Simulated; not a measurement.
Molecular dynamics of BrClH$_{4}$Sn

Input:

```yaml
crystal:
  periodic: [false, false, false]
  atoms:
    - { symbol: Sn, position_ang: [-0.202827, 0.0, -0.14688] }
    - { symbol: Cl, position_ang: [0.013161, 0.0, 2.600518] }
    - { symbol: H, position_ang: [1.515307, 0.0, 0.011715] }
    - { symbol: H, position_ang: [-0.677624, 1.480274, -0.862549] }
    - { symbol: H, position_ang: [-0.677624, -1.480274, -0.862548] }
    - { symbol: Br, position_ang: [-2.812173, 0.0, 1.147891] }
    - { symbol: H, position_ang: [-1.438818, 0.0, 2.30975] }
basis:
  gaussian: { orbitals: def2-SVP }
hamiltonian:
  xc: b3lyp
md:
  timestep: 0.5
  n_steps: 200
  ensemble: nve
  temperature: 300.0
  initial_velocities: maxwell_boltzmann
  seed: 2566
```

Run as:

```bash
$ dft run input.yaml --threads 2 --pin off --max-ram 3072MiB --backend cpu --events-out ev --progress --plain --runs-dir out
```

It starts at the highest image of a converged band, a first-order saddle point between two minima.

Output, in part (one step line in 7, the closing report, with atoms numbered from 0):

```
md step     0: t =     0.00 fs  T =   300.0 K  F+E_penalty+E_count = -88456.05183526 eV  E_kin = 0.193890 eV  conserved = -88455.85794526 eV  (25 SCF iters)
md step     7: t =     3.50 fs  T =   176.7 K  F+E_penalty+E_count = -88455.97168549 eV  E_kin = 0.114192 eV  conserved = -88455.85749373 eV  (28 SCF iters)
md step    14: t =     7.00 fs  T =   171.8 K  F+E_penalty+E_count = -88455.96872701 eV  E_kin = 0.111047 eV  conserved = -88455.85767965 eV  (29 SCF iters)
md step    21: t =    10.50 fs  T =   172.4 K  F+E_penalty+E_count = -88455.96918025 eV  E_kin = 0.111428 eV  conserved = -88455.85775270 eV  (28 SCF iters)
md step    28: t =    14.00 fs  T =   110.7 K  F+E_penalty+E_count = -88455.92899573 eV  E_kin = 0.071545 eV  conserved = -88455.85745026 eV  (25 SCF iters)
md step    35: t =    17.50 fs  T =   188.8 K  F+E_penalty+E_count = -88455.97984859 eV  E_kin = 0.122015 eV  conserved = -88455.85783375 eV  (28 SCF iters)
md step    42: t =    21.00 fs  T =   148.5 K  F+E_penalty+E_count = -88455.95348546 eV  E_kin = 0.096006 eV  conserved = -88455.85747919 eV  (28 SCF iters)
md step    49: t =    24.50 fs  T =   217.4 K  F+E_penalty+E_count = -88455.99829831 eV  E_kin = 0.140526 eV  conserved = -88455.85777225 eV  (28 SCF iters)
md step    56: t =    28.00 fs  T =   199.6 K  F+E_penalty+E_count = -88455.98668056 eV  E_kin = 0.129018 eV  conserved = -88455.85766240 eV  (28 SCF iters)
md step    63: t =    31.50 fs  T =   169.6 K  F+E_penalty+E_count = -88455.96713246 eV  E_kin = 0.109612 eV  conserved = -88455.85752036 eV  (28 SCF iters)
md step    70: t =    35.00 fs  T =   256.3 K  F+E_penalty+E_count = -88456.02338140 eV  E_kin = 0.165621 eV  conserved = -88455.85775997 eV  (28 SCF iters)
md step    77: t =    38.50 fs  T =   281.5 K  F+E_penalty+E_count = -88456.03955604 eV  E_kin = 0.181952 eV  conserved = -88455.85760424 eV  (27 SCF iters)
md step    84: t =    42.00 fs  T =   345.0 K  F+E_penalty+E_count = -88456.08073120 eV  E_kin = 0.222957 eV  conserved = -88455.85777370 eV  (28 SCF iters)
md step    91: t =    45.50 fs  T =   351.3 K  F+E_penalty+E_count = -88456.08468976 eV  E_kin = 0.227073 eV  conserved = -88455.85761678 eV  (27 SCF iters)
md step    98: t =    49.00 fs  T =   367.0 K  F+E_penalty+E_count = -88456.09496140 eV  E_kin = 0.237220 eV  conserved = -88455.85774095 eV  (28 SCF iters)
md step   105: t =    52.50 fs  T =   474.9 K  F+E_penalty+E_count = -88456.16494074 eV  E_kin = 0.306915 eV  conserved = -88455.85802565 eV  (28 SCF iters)
md step   112: t =    56.00 fs  T =   453.0 K  F+E_penalty+E_count = -88456.15014301 eV  E_kin = 0.292749 eV  conserved = -88455.85739424 eV  (29 SCF iters)
md step   119: t =    59.50 fs  T =   627.1 K  F+E_penalty+E_count = -88456.26327030 eV  E_kin = 0.405293 eV  conserved = -88455.85797681 eV  (28 SCF iters)
md step   126: t =    63.00 fs  T =   677.2 K  F+E_penalty+E_count = -88456.29499789 eV  E_kin = 0.437652 eV  conserved = -88455.85734564 eV  (29 SCF iters)
md step   133: t =    66.50 fs  T =   853.4 K  F+E_penalty+E_count = -88456.40951428 eV  E_kin = 0.551568 eV  conserved = -88455.85794596 eV  (29 SCF iters)
md step   140: t =    70.00 fs  T =  1001.1 K  F+E_penalty+E_count = -88456.50471263 eV  E_kin = 0.647035 eV  conserved = -88455.85767721 eV  (27 SCF iters)
md step   147: t =    73.50 fs  T =  1129.7 K  F+E_penalty+E_count = -88456.58798980 eV  E_kin = 0.730127 eV  conserved = -88455.85786303 eV  (25 SCF iters)
md step   154: t =    77.00 fs  T =  1308.8 K  F+E_penalty+E_count = -88456.70388505 eV  E_kin = 0.845869 eV  conserved = -88455.85801640 eV  (27 SCF iters)
md step   161: t =    80.50 fs  T =  1380.8 K  F+E_penalty+E_count = -88456.75001171 eV  E_kin = 0.892412 eV  conserved = -88455.85760007 eV  (25 SCF iters)
md step   168: t =    84.00 fs  T =  1493.8 K  F+E_penalty+E_count = -88456.82325270 eV  E_kin = 0.965426 eV  conserved = -88455.85782704 eV  (27 SCF iters)
md step   175: t =    87.50 fs  T =  1574.2 K  F+E_penalty+E_count = -88456.87495110 eV  E_kin = 1.017389 eV  conserved = -88455.85756232 eV  (28 SCF iters)
md step   182: t =    91.00 fs  T =  1604.5 K  F+E_penalty+E_count = -88456.89490916 eV  E_kin = 1.037012 eV  conserved = -88455.85789765 eV  (27 SCF iters)
md step   189: t =    94.50 fs  T =  1592.1 K  F+E_penalty+E_count = -88456.88662395 eV  E_kin = 1.028994 eV  conserved = -88455.85763004 eV  (27 SCF iters)
md step   196: t =    98.00 fs  T =  1591.9 K  F+E_penalty+E_count = -88456.88695261 eV  E_kin = 1.028865 eV  conserved = -88455.85808728 eV  (25 SCF iters)
md step   200: t =   100.00 fs  T =  1487.1 K  F+E_penalty+E_count = -88456.81824704 eV  E_kin = 0.961116 eV  conserved = -88455.85713076 eV  (25 SCF iters)
Total energy: -88456.81851132 eV, -3250.7281221060 hartree
Atom 0 at    -0.410040     0.009315    -0.229075 Å, force     0.895366     0.664944     0.264810 eV/Å
Atom 1 at     0.237552    -0.103696     3.282649 Å, force     1.664847     0.223838     1.026361 eV/Å
Atom 2 at     0.047026     1.721454    -0.048682 Å, force     0.029805    -0.913678    -0.118992 eV/Å
Atom 3 at    -0.777704    -0.406395    -1.809673 Å, force    -0.133685    -0.076407    -0.626587 eV/Å
Atom 4 at     0.574044    -1.241520     0.481516 Å, force    -0.209975     0.435606    -0.169550 eV/Å
Atom 5 at    -2.607190     0.034377     0.958115 Å, force    -0.595904    -0.147534     0.275866 eV/Å
Atom 6 at    -0.859578    -0.248829     2.706945 Å, force    -1.650455    -0.186769    -0.651908 eV/Å
Dipole moment:     0.219608    -0.041332    -0.393371 e Å
```

All steps were run. The conserved energy stayed within 0.12 meV per atom of its start (net change 0.12 meV per atom), so the integration is sound. The kinetic energy rose, since the run started high on the potential surface and went downhill. It ends in pieces (BrH3Sn + ClH), so much of that is their flight and rotation, not heat. A run of 0.1 ps of so small a system gives no equilibrium averages. The orbitals stay closed-shell, which can raise the energy where a bond breaks towards radicals; this wasn't checked here.

Between its relaxed ends the band would form Sn1–Br6, Cl2–H7 and break Sn1–Cl2, Br6–H7. These pairs go: Sn1–Br6 2.91 → 2.50 Å, Cl2–H7 1.48 → 1.25 Å, Sn1–Cl2 2.76 → 3.57 Å, Br6–H7 1.80 → 2.49 Å. In the last frame they stand as after the step (other bonds may differ from the relaxed reactants and products). It ends as BrH3Sn + ClH. Pairs count as bonded within 1.25 times the sum of covalent radii (0.12 Å more for H–H).

Last frame:

```xyz
7
Properties=species:S:1:pos:R:3
Sn -0.410 0.009 -0.229
Cl 0.238 -0.104 3.283
H 0.047 1.722 -0.049
H -0.778 -0.406 -1.810
H 0.574 -1.242 0.481
Br -2.607 0.034 0.958
H -0.860 -0.249 2.707
```

Time of the run: 8.4 min on 2 threads of Arm Neoverse V2, on a shared host, peak memory 0.23 GiB.
